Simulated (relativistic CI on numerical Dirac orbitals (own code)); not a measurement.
# Slater and spin-orbit integrals, Cm18+

Computed by Dirac-Coulomb-Breit CI, orbitals from a KLI potential per configuration, a model potential for QED, unscaled Slater integrals (own radial code, finite nucleus).

Slater integrals F^k, G^k are unscaled and averaged over j, outside the closed core [Kr] 4d10 4f14; ζ comes from projecting the Hamiltonian with its Breit term on Σ l·s of the shell.

- 5s2.5p6.5d9.5f: ζ(5d) = 39436, F^2(5d,5f) = 124220, F^4(5d,5f) = 83871, G^1(5d,5f) = 153390, G^3(5d,5f) = 97437, G^5(5d,5f) = 70688, ζ(5f) = 5053.9 cm⁻¹; <r>(5d) = 0.754, <r^2>(5d) = 0.6394, <r>(5f) = 0.8779, <r^2>(5f) = 0.8744 (bohr units).
- 5s2.5p6.5d9.6s: ζ(5d) = 39711, G^2(5d,6s) = 35097 cm⁻¹; <r>(5d) = 0.7523, <r^2>(5d) = 0.6366, <r>(6s) = 1.118, <r^2>(6s) = 1.385 (bohr units).
- 5s2.5p6.5d9.5g: ζ(5d) = 39752, F^2(5d,5g) = 97264, F^4(5d,5g) = 61824, G^2(5d,5g) = 80989, G^4(5d,5g) = 56090, G^6(5d,5g) = 42113, ζ(5g) = -150.68 cm⁻¹; <r>(5d) = 0.7522, <r^2>(5d) = 0.6366, <r>(5g) = 1.14, <r^2>(5g) = 1.473 (bohr units).

In this model ζ of a weakly bound d, f or g electron outside closed shells comes out too small, for d by up to a factor of two or three and at times with the wrong sign; that of an outer p electron is too small as well.

Averages of the first 9 configurations, taken without configuration mixing, which lowers the lowest level and can move excited configurations by several eV; other configurations of the list can lie among them:

```
  Configuration  Parity  States  Average energy above the lowest level (eV)
   5s2.5p6.5d10    even       1                                         0.0
 5s2.5p6.5d9.5f     odd     140                                       133.8
 5s2.5p6.5d9.6s    even      20                                       110.2
 5s2.5p6.5d9.5g    even     180                                       249.3
 5s2.5p6.5d9.6p     odd      60                                       156.3
5s2.5p5.5d10.5f    even      84                                       285.0
 5s2.5p6.5d9.6d    even     100                                       211.1
5s2.5p5.5d10.5g     odd     108                                       401.2
 5s.5p6.5d10.5f     odd      28                                       412.4
```

Cost: the run behind this took 1.4 s of wall time on one thread of Arm Neoverse N1. The host was shared, so the time is rough.
